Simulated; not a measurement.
Ds, configuration [Rn] 5f14 6d9 7s1 (a chosen configuration; the ground configuration is not known).

All-electron calculation, Dirac Kohn-Sham, HCTH/407, spin-unpolarised, spherical densities, finite nucleus; open shells fill j = l - 1/2 first; Fermi nuclear charge, rms radius 6.05 fm (estimated from 0.836 A^(1/3) + 0.57 fm). Program: a radial shooting solver on a logarithmic mesh with Libxc functionals.

Energy parts (eV):
total: -1226734.18
kinetic: 1715147.35
electron-nucleus: -3364132.06
Hartree: 441240.19
exchange-correlation: -18989.66

Orbitals (lengths in bohr, moments of r in powers of bohr; <r^-3> diverges for s and p1/2; r(max) is where P^2 peaks):
\begin{tabular}{lrrrrr}
orbital & occ. & eigenvalue (eV) & r(max) & <r> & <r^-3> \\ \hline
1s1/2 & 2 & -182144.8 & 0.005548 & 0.01017 & - \\
2s1/2 & 2 & -36690.13 & 0.03589 & 0.04173 & - \\
2p1/2 & 2 & -35740.27 & 0.02368 & 0.03253 & - \\
2p3/2 & 4 & -25959.49 & 0.03533 & 0.04555 & 69090 \\
3s1/2 & 2 & -9776.306 & 0.1031 & 0.1103 & - \\
3p1/2 & 2 & -9308.711 & 0.09382 & 0.1021 & - \\
3p3/2 & 4 & -6953.544 & 0.1164 & 0.1253 & 18620 \\
3d3/2 & 4 & -6213.683 & 0.08811 & 0.1068 & 3373 \\
3d5/2 & 6 & -5801.116 & 0.09370 & 0.1132 & 2280 \\
4s1/2 & 2 & -2757.049 & 0.2282 & 0.2367 & - \\
4p1/2 & 2 & -2528.728 & 0.2224 & 0.2322 & - \\
4p3/2 & 4 & -1862.177 & 0.2640 & 0.2749 & 5412 \\
4d3/2 & 4 & -1504.346 & 0.2499 & 0.2664 & 956.6 \\
4d5/2 & 6 & -1394.367 & 0.2607 & 0.2779 & 623.6 \\
4f5/2 & 6 & -923.5207 & 0.2135 & 0.2573 & 168.8 \\
4f7/2 & 8 & -891.3725 & 0.2181 & 0.2627 & 153.4 \\
5s1/2 & 2 & -696.2555 & 0.4557 & 0.4702 & - \\
5p1/2 & 2 & -595.0828 & 0.4603 & 0.4785 & - \\
5p3/2 & 4 & -406.9704 & 0.5393 & 0.5634 & 1518 \\
5d3/2 & 4 & -258.9654 & 0.5591 & 0.5986 & 240.5 \\
5d5/2 & 6 & -231.9939 & 0.5818 & 0.6247 & 153.3 \\
6s1/2 & 2 & -117.7412 & 0.9129 & 0.9764 & - \\
6p1/2 & 2 & -82.4660 & 0.9623 & 1.049 & - \\
5f5/2 & 6 & -59.0959 & 0.6333 & 0.7419 & 29.50 \\
5f7/2 & 8 & -53.6829 & 0.6462 & 0.7604 & 26.25 \\
6p3/2 & 4 & -45.6578 & 1.162 & 1.295 & 273.7 \\
7s1/2 & 1 & -8.0145 & 2.218 & 2.661 & - \\
6d3/2 & 4 & -7.4417 & 1.437 & 1.825 & 23.48 \\
6d5/2 & 5 & -4.9839 & 1.536 & 2.020 & 13.16 \\
7p1/2 & 0 & -2.3676 & 2.781 & 3.731 & - \\
\end{tabular}

The highest occupied level is 6d5/2 at -4.984 eV. The density falls to 0.001 e/bohr^3 at r = 4.45 bohr. Summed over all electrons, <r^2> = 79.31 bohr^2, which gives a Langevin (diamagnetic) susceptibility term of -62.8 x 10^-6 cm^3/mol.

Timing: the run behind this needed 0.18 s of wall time on one thread (processor not recorded).
